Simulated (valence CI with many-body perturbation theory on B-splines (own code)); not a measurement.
The numbers below are computed, except where a source is named.
# Ra5+: magnetic and hyperfine properties of the levels

Level of theory: valence CI with perturbative core correlation (CI+MBPT): five valence electrons over a frozen Dirac-Fock core [Xe] 4f14 5d10, radial functions for each j: 9 s, 9 p, 8 d, 6 f, 3 g, 1 h, with the one-electron correlation potential Σ1 (screened to all orders), the two-electron term Σ2, the three-electron term Σ3, Breit, model QED; selected single and double excitations, second order for the rest, scaled by the run's own slope (own B-spline code, finite nucleus).

Against measured spectra of neutral and singly charged lanthanides and actinides this method errs by a few hundred cm⁻¹ within a configuration and by up to about 5,000 between configurations. No measured spectrum was set against this ion. As an estimate, levels hold to about 250 cm⁻¹ or 0.2 % of their energy and the worst to 1 %, as in measured heavy ions of charge 2 to 7; those with d or f electrons hold less well. Core correlation moves these levels by up to 11000 cm⁻¹, and in measured spectra 5 to 20 % of such shifts remained as error; rates that hang on mixing are uncertain with them. Among the levels kept, up to 520 cm⁻¹ of a level comes from second order outside the variational space, and about a tenth of that is noise between levels of different J, which matters for small intervals.

A/g_I is the dipole constant over the nuclear g factor μ/I (μ in nuclear magnetons, uniformly magnetised nucleus), B/Q the quadrupole constant per barn. Both hold the static response of the core; the bare values leave it out. Large factors of s and p1/2 electrons are usually good to 5 to 10 %; those of open d and f shells near neutrality can be off by tens of per cent, and small factors of p3/2, d and f electrons come from cancelling terms and can be off by a factor of two or in sign, in half-filled shells by more. B is blank for J = 1/2, where it vanishes, and for nearly pure S terms. Energies count from the lowest level.

Levels are named by their leading jj configuration (3d3/2^4 stands for four electrons in 3d with j = 3/2), which in mixed levels can hold well under half, so a name can repeat and another be missing. Letters in brackets count levels of one name in rising energy.

| Level | E (eV) | g | A/g_I (MHz) | A/g_I bare | B/Q (MHz/b) | B/Q bare |
| --- | --- | --- | --- | --- | --- | --- |
| (6s^2 6p1/2^2 6p3/2) J=3/2 | 0.000 | 1.443 | 1890 | 1300 | 5210 | 4500 |
| (6s^2 6p1/2 6p3/2^2) J=3/2 | 5.853 | 1.409 | -5100 | -5060 | 2380 | 2100 |
| (6s^2 6p1/2 6p3/2^2) J=5/2 | 6.832 | 1.200 | 10200 | 9310 | -89.9 | -66.7 |
| (6s^2 6p1/2 6p3/2^2) J=1/2 | 8.286 | 0.665 | 41800 | 39000 |  |  |
| (6s^2 6p3/2^3) J=3/2 | 14.307 | 1.282 | 2590 | 2170 | -7690 | -6710 |
| (5f5/2 6s^2 6p1/2^2) J=5/2 | 18.684 | 0.826 | 487 | 658 | -998 | -1170 |
| (5f7/2 6s^2 6p1/2^2) J=7/2 | 19.426 | 1.149 | 85.9 | 242 | -1880 | -2070 |
| (6s^2 6p1/2^2 6d3/2) J=3/2 | 19.913 | 0.816 | -520 | -593 | -508 | -694 |
| (6s 6p1/2^2 6p3/2^2) J=5/2 | 20.285 | 1.452 | 21900 | 19900 | 895 | 682 |
| (6s^2 6p1/2^2 6d5/2) J=5/2 | 22.216 | 1.251 | 8950 | 8220 | 3560 | 2950 |
| (6s 6p1/2^2 6p3/2^2) J=1/2 | 23.278 | 2.266 | 122000 | 113000 |  |  |
| (6s 6p1/2^2 6p3/2^2) J=3/2 | 23.411 | 1.178 | -14300 | -13600 | -2470 | -2230 |
| (5f5/2 6s^2 6p1/2 6p3/2) J=7/2 [a] | 24.187 | 0.942 | 4960 | 4640 | -2200 | -2130 |
| (5f5/2 6s^2 6p1/2 6p3/2) J=5/2 [a] | 24.357 | 0.931 | 707 | 738 | -3710 | -3390 |
| (6s^2 6p1/2^2 7s) J=1/2 | 24.713 | 2.056 | 45800 | 42800 |  |  |
| (5f7/2 6s^2 6p1/2 6p3/2) J=9/2 [a] | 24.808 | 1.182 | 197 | 223 | 2420 | 1700 |
| (5f5/2 6s^2 6p1/2 6p3/2) J=3/2 [a] | 24.857 | 0.579 | 5120 | 5150 | 1190 | 868 |
| (5f7/2 6s^2 6p1/2 6p3/2) J=7/2 [a] | 24.923 | 1.197 | -1360 | -1150 | -916 | -1040 |
| (5f7/2 6s^2 6p1/2 6p3/2) J=9/2 [b] | 25.115 | 1.156 | 2410 | 2300 | 4400 | 3540 |
| (5f7/2 6s^2 6p1/2 6p3/2) J=5/2 [a] | 25.278 | 1.180 | -4250 | -3780 | -2960 | -2790 |
| (5f7/2 6s^2 6p1/2 6p3/2) J=11/2 | 25.806 | 1.184 | 4240 | 3940 | 2340 | 1560 |
| (5f5/2 6s^2 6p1/2 6p3/2) J=5/2 [b] | 25.857 | 1.062 | 1900 | 1850 | -688 | -595 |
| (5f7/2 6s^2 6p1/2 6p3/2) J=7/2 [b] | 25.881 | 1.152 | 4480 | 4310 | -2990 | -2760 |
| (6s^2 6p1/2 6p3/2 6d3/2) J=5/2 [a] | 26.050 | 0.969 | 7880 | 7170 | -1770 | -1670 |
| (6s^2 6p1/2 6p3/2 6d3/2) J=3/2 [a] | 26.100 | 0.947 | 5880 | 5290 | -4490 | -3910 |
| (6s^2 6p1/2 6p3/2 6d3/2) J=1/2 [a] | 26.190 | 0.285 | 14300 | 13400 |  |  |
| (5f5/2 6s^2 6p1/2 6p3/2) J=3/2 [b] | 26.237 | 1.072 | -1040 | -676 | -1360 | -1140 |
| (6s^2 6p1/2 6p3/2 6d5/2) J=3/2 [a] | 26.411 | 1.450 | 11300 | 10200 | -3360 | -2970 |
| (5f5/2 6s^2 6p1/2 6p3/2) J=1/2 | 26.487 | 0.275 | -14000 | -12200 |  |  |
| (5f7/2 6s^2 6p1/2 6p3/2) J=9/2 [c] | 26.703 | 1.036 | 5080 | 4740 | 2470 | 1840 |
| (6s^2 6p1/2 6p3/2 6d3/2) J=7/2 | 26.728 | 1.162 | 3560 | 3130 | 2850 | 2180 |
| (5f5/2 6s^2 6p1/2 6p3/2) J=7/2 [b] | 26.799 | 1.039 | -2790 | -2590 | 5050 | 4130 |
| (6s^2 6p1/2 6p3/2 6d5/2) J=7/2 [a] | 26.976 | 1.255 | 56.3 | -109 | 6880 | 5770 |
| (5f7/2 6s^2 6p1/2 6p3/2) J=3/2 | 27.129 | 0.917 | -7580 | -6670 | 492 | 262 |
| (6s^2 6p1/2 6p3/2 6d5/2) J=5/2 [a] | 27.214 | 1.177 | 16100 | 14800 | -6880 | -6100 |
| (5f7/2 6s^2 6p1/2 6p3/2) J=5/2 [b] | 27.247 | 0.956 | 6940 | 6740 | 1840 | 1400 |
| (6s^2 6p1/2 6p3/2 6d5/2) J=9/2 | 27.726 | 1.217 | 5410 | 4880 | 3580 | 2720 |
| (6s^2 6p1/2 6p3/2 6d3/2) J=5/2 [b] | 28.222 | 1.332 | 3670 | 3150 | 2720 | 2370 |
| (6s^2 6p1/2 6p3/2 6d3/2) J=1/2 [b] | 28.651 | 1.111 | 5030 | 4270 |  |  |
| (6s^2 6p1/2 6p3/2 6d3/2) J=3/2 [b] | 28.776 | 1.192 | 1010 | 787 | -218 | -196 |

Time and hardware: the run behind this took 14 min on one thread of Intel Xeon at 2.3 GHz. The host was shared, so the time is rough.
